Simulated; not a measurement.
Caution: the restricted solution is unstable towards spin-unrestricted or complex orbitals, so a lower solution exists and this singlet may not be the ground state.  The multiplicity was assumed; other spin states weren't computed. def2 core potentials replace the inner electrons of Mo.

Computed with r2SCAN-D4/def2-SVP. No frequencies were computed at this level.

Input:
```yaml
crystal:
  periodic: [false, false, false]
  atoms:
    - { symbol: Mo, position_ang: [0.001209, -0.002305, 1.169326] }
    - { symbol: Mo, position_ang: [-0.001192, -0.000196, -1.169325] }
    - { symbol: N, position_ang: [1.947212, -0.002342, 1.147748] }
    - { symbol: N, position_ang: [1.94485, -0.000277, -1.151761] }
    - { symbol: C, position_ang: [2.592306, -0.000792, -0.002671] }
    - { symbol: H, position_ang: [3.694332, 0.000045, -0.003802] }
    - { symbol: H, position_ang: [2.592419, -0.002761, 1.947089] }
    - { symbol: H, position_ang: [2.588406, 0.00074, -1.95243] }
    - { symbol: N, position_ang: [-1.944836, -0.000634, 1.151748] }
    - { symbol: N, position_ang: [-1.947197, 0.00143, -1.147767] }
    - { symbol: C, position_ang: [-2.592286, 0.001483, 0.002654] }
    - { symbol: H, position_ang: [-3.694311, 0.003285, 0.003788] }
    - { symbol: H, position_ang: [-2.588406, -0.000487, 1.952407] }
    - { symbol: H, position_ang: [-2.592405, 0.003012, -1.947104] }
basis:
  gaussian: { orbitals: def2-svp }
hamiltonian:
  xc: r2scan
  dispersion: d4
relax:
  max_steps: 150
```

Output:

```
Functional definition: r2SCAN
1958 factors; their error is unknown
mean field evaluation 1: about -11815.7606 eV, gradient 9.3e1 eV
mean field evaluation 2: about -11730.9486 eV, gradient 2.1e2 eV
mean field evaluation 4: about -11833.1927 eV, gradient 2.5e1 eV
mean field evaluation 8: about -11834.9258 eV, gradient 3.4e-1 eV
mean field evaluation 16: about -11834.8374 eV, gradient 1.9e-3 eV
mean field -11834.83741877 eV, -434.9222531987 hartree, gradient 5.2e-5 eV, S^2 0.000000; 1 other end points of the search recorded, 0 dependent functions left out
reference -11834.83743997 eV, -434.9222539778 hartree; 37, 37 occupied and 139, 139 virtual orbitals, 1958 factors
relax step   1: F+E_penalty+E_count = -11834.97218053 eV  Δ(F+E_penalty+E_count) = +0.000e0 eV  max|allowed force component| = 6.467e0 eV/Å  Δτ_max = 0.0000 Å  (58 SCF iters, accepted)
these checks for a lower state are left out or cut short: starts, cluster_reference, orbital_swaps, neighbouring_geometries, increment
1958 factors; their error is unknown
mean field evaluation 32: about -11836.8860 eV, gradient 7.8e-4 eV
mean field -11836.88602346 eV, -434.9975380327 hartree, gradient 1.2e-5 eV, S^2 0.000000; 0 other end points of the search recorded, 0 dependent functions left out
reference -11836.88604509 eV, -434.9975388274 hartree; 37, 37 occupied and 139, 139 virtual orbitals, 1958 factors
relax step   2: F+E_penalty+E_count = -11837.01711064 eV  Δ(F+E_penalty+E_count) = -2.045e0 eV  max|allowed force component| = 3.078e0 eV/Å  Δτ_max = 0.1953 Å  (41 SCF iters, accepted)
these checks for a lower state are left out or cut short: starts, cluster_reference, orbital_swaps, neighbouring_geometries, increment
1958 factors; their error is unknown
mean field -11837.09646737 eV, -435.0052717035 hartree, gradient 2.0e-5 eV, S^2 0.000000; 0 other end points of the search recorded, 0 dependent functions left out
reference -11837.09648900 eV, -435.0052724986 hartree; 37, 37 occupied and 139, 139 virtual orbitals, 1958 factors
relax step   3: F+E_penalty+E_count = -11837.22511781 eV  Δ(F+E_penalty+E_count) = -2.080e-1 eV  max|allowed force component| = 1.785e0 eV/Å  Δτ_max = 0.0885 Å  (42 SCF iters, accepted)
these checks for a lower state are left out or cut short: starts, cluster_reference, orbital_swaps, neighbouring_geometries, increment
1958 factors; their error is unknown
mean field -11837.13971013 eV, -435.0068608458 hartree, gradient 1.0e-5 eV, S^2 0.000000; 0 other end points of the search recorded, 0 dependent functions left out
reference -11837.13973181 eV, -435.0068616425 hartree; 37, 37 occupied and 139, 139 virtual orbitals, 1958 factors
relax step   4: F+E_penalty+E_count = -11837.26838334 eV  Δ(F+E_penalty+E_count) = -4.327e-2 eV  max|allowed force component| = 1.896e-1 eV/Å  Δτ_max = 0.0241 Å  (36 SCF iters, accepted)
these checks for a lower state are left out or cut short: starts, cluster_reference, orbital_swaps, neighbouring_geometries, increment
1958 factors; their error is unknown
mean field -11837.14073097 eV, -435.0068983609 hartree, gradient 1.2e-5 eV, S^2 0.000000; 0 other end points of the search recorded, 0 dependent functions left out
reference -11837.14075265 eV, -435.0068991576 hartree; 37, 37 occupied and 139, 139 virtual orbitals, 1958 factors
relax step   5: F+E_penalty+E_count = -11837.26956269 eV  Δ(F+E_penalty+E_count) = -1.179e-3 eV  max|allowed force component| = 5.537e-2 eV/Å  Δτ_max = 0.0064 Å  (38 SCF iters, accepted)
these checks for a lower state are left out or cut short: starts, cluster_reference, orbital_swaps, neighbouring_geometries, increment
1958 factors; their error is unknown
mean field evaluation 64: about -11837.1409 eV, gradient 1.9e-5 eV
mean field -11837.14086626 eV, -435.0069033330 hartree, gradient 1.9e-5 eV, S^2 0.000000; 0 other end points of the search recorded, 0 dependent functions left out
reference -11837.14088795 eV, -435.0069041297 hartree; 37, 37 occupied and 139, 139 virtual orbitals, 1958 factors
relax step   6: F+E_penalty+E_count = -11837.26968414 eV  Δ(F+E_penalty+E_count) = -1.215e-4 eV  max|allowed force component| = 1.842e-2 eV/Å  Δτ_max = 0.0016 Å  (38 SCF iters, accepted)
these checks for a lower state are left out or cut short: starts, cluster_reference, orbital_swaps, neighbouring_geometries, increment
1958 factors; their error is unknown
mean field -11837.14091120 eV, -435.0069049843 hartree, gradient 2.4e-5 eV, S^2 0.000000; 0 other end points of the search recorded, 0 dependent functions left out
reference -11837.14093288 eV, -435.0069057811 hartree; 37, 37 occupied and 139, 139 virtual orbitals, 1958 factors
relax step   7: F+E_penalty+E_count = -11837.26971765 eV  Δ(F+E_penalty+E_count) = -3.351e-5 eV  max|allowed force component| = 8.993e-4 eV/Å  Δτ_max = 0.0010 Å  (38 SCF iters, accepted)
1958 factors; their error is unknown
mean field -11837.14091120 eV, -435.0069049842 hartree, gradient 2.9e-5 eV, S^2 0.000000; 1 other end points of the search recorded, 0 dependent functions left out
reference -11837.14093288 eV, -435.0069057811 hartree; 37, 37 occupied and 139, 139 virtual orbitals, 1958 factors
Total energy: -11837.26973933 eV, -435.0116393309 hartree
Atom 0 at     0.001035    -0.000870     1.001011 Å, force     0.000007    -0.000103    -0.000386 eV/Å
Atom 1 at    -0.001021     0.000929    -1.001025 Å, force     0.000009    -0.000110     0.000385 eV/Å
Atom 2 at     2.098648    -0.001932     1.140774 Å, force     0.000384    -0.000057    -0.000896 eV/Å
Atom 3 at     2.096301     0.000121    -1.145097 Å, force     0.000384    -0.000057     0.000894 eV/Å
Atom 4 at     2.783105    -0.001203    -0.002866 Å, force    -0.000115     0.000185     0.000000 eV/Å
Atom 5 at     3.886936    -0.001612    -0.004000 Å, force    -0.000885    -0.000203     0.000002 eV/Å
Atom 6 at     2.698051    -0.002983     1.964388 Å, force     0.000146     0.000119     0.000365 eV/Å
Atom 7 at     2.694011     0.000550    -1.969942 Å, force     0.000144     0.000120    -0.000364 eV/Å
Atom 8 at    -2.096286    -0.000092     1.145083 Å, force    -0.000388    -0.000056    -0.000899 eV/Å
Atom 9 at    -2.098634     0.001961    -1.140788 Å, force    -0.000386    -0.000057     0.000898 eV/Å
Atom 10 at    -2.783090     0.001238     0.002852 Å, force     0.000107     0.000185     0.000001 eV/Å
Atom 11 at    -3.886922     0.001798     0.003986 Å, force     0.000891    -0.000204    -0.000000 eV/Å
Atom 12 at    -2.693996    -0.000618     1.969928 Å, force    -0.000148     0.000119     0.000367 eV/Å
Atom 13 at    -2.698036     0.002915    -1.964403 Å, force    -0.000149     0.000120    -0.000366 eV/Å
Dipole moment:    -0.000000    -0.000026     0.000000 e Å
```

Cost: about 4 core-minutes (a rough figure).
